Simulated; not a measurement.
Ideal-gas functions of AsH₄NO₂Si, SMILES `O[SiH]1N[As]1O` at 400 K and 1 bar, from a frequency run at PBE0-D4/def2-TZVP.

Molar mass 153.05 g/mol, point group C1 (symmetry number 1), electronic degeneracy 1, moments of inertia 109.001, 243.086, 303.99 u Å². Harmonic wavenumbers (cm⁻¹, unscaled): 102, 186, 249, 290, 331, 390, 425, 465, 549, 612, 682, 811, 849, 934, 945, 983, 1014, 2281, 3645, 3833, 3866.

Use S(trans) = R[1.5 ln M + 2.5 ln T − 1.1517]; rotational temperatures θ = 24.2544 K / I; S(rot) = R[ln(√π/σ · √(T³/θAθBθC)) + 1.5]; for each mode x = 1.438777 ν̃/T, S = R[x/(eˣ − 1) − ln(1 − e⁻ˣ)] and H = RT x/(eˣ − 1); 1 cm⁻¹ = 0.0119627 kJ/mol; R = 8.31446 J/(mol·K).

Q: By hand: the entropy, in J/(mol·K).

A: Translation 177.7. Rotation: θ = 0.2225, 0.0998, 0.0798 K, giving 118.3. Vibration, mode by mode: 16.70, 11.81, 9.50, 8.33, 7.34, 6.15, 5.55, 4.94, 3.89, 3.25, 2.67, 1.85, 1.66, 1.30, 1.26, 1.13, 1.03, 0.02, 0.00, 0.00, 0.00, in all 88.4. Electronic 0.0. Sum 384.4 J/(mol·K).

Q: By hand: H − E and G − E in kJ/mol, counted from the electronic energy.

A: Zero-point energy ½ × 23442 × 0.0119627 = 140.2; thermal vibration 20.3; translation, rotation and pV give 4 RT = 13.3. H − E = 173.8 kJ/mol, and G − E = 173.8 − 400 × 384.4/1000 = 20.0 kJ/mol.

Vibration gives 23 % of the entropy, 16.7 J/(mol·K) of it from the mode under 150 cm⁻¹: soft modes count most, and the harmonic formula is weakest for them. The sum counts one conformer and one mirror image; others add a mixing term.

Wall times of runs on this molecule (9 atoms): PBE0-D4/def2-TZVP relaxation, 47 s; PBE0-D4/def2-TZVP vibrational analysis, 2.3 min. They ran on 4 threads of Arm Neoverse V2. The hosts were shared with other jobs. The program was a development build.
